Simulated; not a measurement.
Consider the ligand exchange at a Ga–C bond: `C[CH2][Ga]([F])[F]` + HI → `[F][Ga]([F])[I]` + `CC`.

Computed with an electronic-structure code on PBE0-D4/def2-TZVP structures; ΔE is electronic, products minus reactants. CCSD(T)/CBS is the MP2 limit (def2-TZVPP, def2-QZVPP) plus CCSD(T) − MP2 in def2-TZVPP, frozen cores. This one scheme is used for every species. DFT in def2-TZVPP. def2 core potentials past Kr. For Ga, I outer-core shells are correlated without core-valence functions, which leaves a few kJ/mol of doubt a bond. Scalar relativity is left out up to krypton. Each species was taken in one conformer, which may not be the lowest.

| level | ΔE (kJ/mol) |
| --- | --- |
| revPBE-D4 | -115.7 |
| CAM-B3LYP-D4 | -117.5 |
| r2SCANh | -125.9 |
| RPA@PBE/def2-TZVPP | -113.8 |

Task: What does CCSD(T)/CBS give? (Estimate.)

Result: Computed: -117.1 kJ/mol. The listed levels differ from it by 1.4, -0.4, -8.8, 3.3 kJ/mol.

Task: What do rigid-rotor, harmonic-oscillator terms from PBE0-D4/def2-TZVP frequencies (298.15 K, 1 bar) make of the CCSD(T)/CBS value? (An estimate is asked.)

Result: Computed: ΔZPE = +13.3 kJ/mol, ΔH = -105.9 kJ/mol, ΔS = -13 J/(mol·K), ΔG = -102.0 kJ/mol. Modes under 50 cm⁻¹ make the entropy rough.

Largest T1 diagnostic among the species: 0.013.

From r2SCAN to r2SCAN0 (25 % exact exchange), in def2-TZVPP and without D4, ΔE moves by −3.6 kJ/mol. Leaving LDA and LC-ωPBE aside and taking each functional with its dispersion term where it has one, the values, not all of them listed here, spread over 15.4 kJ/mol, from BHLYP-D4 to BLYP-D4. LDA lies +10.0 kJ/mol from PBE without D4.

CCSD(T)/CBS has its own doubt, a few kJ/mol and more with outer-core shells, so smaller differences from it don't rank the levels.

Wall times of runs on species here (2 to 10 atoms): revPBE-D4/def2-TZVPP single point (4 runs), 0.3 to 2.1 s each on 2 to 4 threads; BHLYP-D4/def2-TZVPP single point (4 runs), 0.35 to 3.3 s each on 2 to 4 threads; PBE0-D4/def2-TZVP relaxation (4 runs), 2 to 52 s each on 2 to 4 threads; CCSD(T)/def2-QZVPP single point (2 runs), 2.6 s to 4.8 min each on 2 threads. They ran on Arm Neoverse V1 or Arm Neoverse V2 (where recorded). Some hosts were shared, and the program was a development build.
